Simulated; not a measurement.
Reactions of C2H9AlSi2 (`CC[SiH]1[AlH][SiH2]1`).

Calculated with an electronic-structure code (gas phase, PBE0-D4/def2-TZVP geometries, no zero-point term in ΔE). CCSD(T)/CBS adds triple-zeta CCSD(T) − MP2 to the extrapolated MP2 energy (def2 sets, frozen cores). Double bonds are as drawn, so ΔE can hold a change between cis and trans. Functionals use def2-TZVPP. Each species was taken in one conformer, which may not be the lowest. Close contacts that the SMILES don't draw, and that count in the energies: H···Al 1.93 Å in `F[SiH]1[AlH][SiH2]1`.

```
                                                                                 reaction  CCSD(T)/CBS(def2) (eV)
            `CC[SiH]1[AlH][SiH2]1` + `B[SiH](C)C` → `C[SiH]1[AlH][SiH2]1` + `B[SiH](C)CC`                    0.02
                `CC[SiH]1[AlH][SiH2]1` + `B/C=C/CF` → `FC[SiH]1[AlH][SiH2]1` + `B/C=C/CC`                    0.18
                        `CC[SiH]1[AlH][SiH2]1` + `OBCF` → `F[SiH]1[AlH][SiH2]1` + `CCCBO`                   -2.05
 `CC[SiH]1[AlH][SiH2]1` + `[OH][Al]([F])[F]` → `C[O][Al]([F])[F]` + `C[SiH]1[AlH][SiH2]1`                       ?
          `CC[SiH]1[AlH][SiH2]1` + `N[SiH](S)Cl` → `CS[SiH](N)Cl` + `C[SiH]1[AlH][SiH2]1`                       ?
`CC[SiH]1[AlH][SiH2]1` + `[AlH2][O]C[SiH3]` → `[SiH3]C[SiH]1[AlH][SiH2]1` + `CC[O][AlH2]`                   -0.48
```

Task: Fill in the missing values. (Estimate.)

Result: Computed: `CC[SiH]1[AlH][SiH2]1` + `[OH][Al]([F])[F]` → `C[O][Al]([F])[F]` + `C[SiH]1[AlH][SiH2]1`: +0.56 eV; `CC[SiH]1[AlH][SiH2]1` + `N[SiH](S)Cl` → `CS[SiH](N)Cl` + `C[SiH]1[AlH][SiH2]1`: +0.04 eV.

Largest T1 diagnostic: 0.016, for `F[SiH]1[AlH][SiH2]1`.

Wall-clock times of runs on species here (5 to 16 atoms): PBE0-D4/def2-TZVPP single point (17 runs), 1.1 to 6.5 s each on 2 to 4 threads; CCSD(T)/def2-TZVPP single point (17 runs), 3.8 s to 15 min each on 2 to 4 threads, plus one NVIDIA H100 GPU for one of the runs. They ran on various AMD EPYC, Arm Neoverse and Intel Xeon processors (where recorded). Some hosts and some GPUs were shared, and the program was a development build.
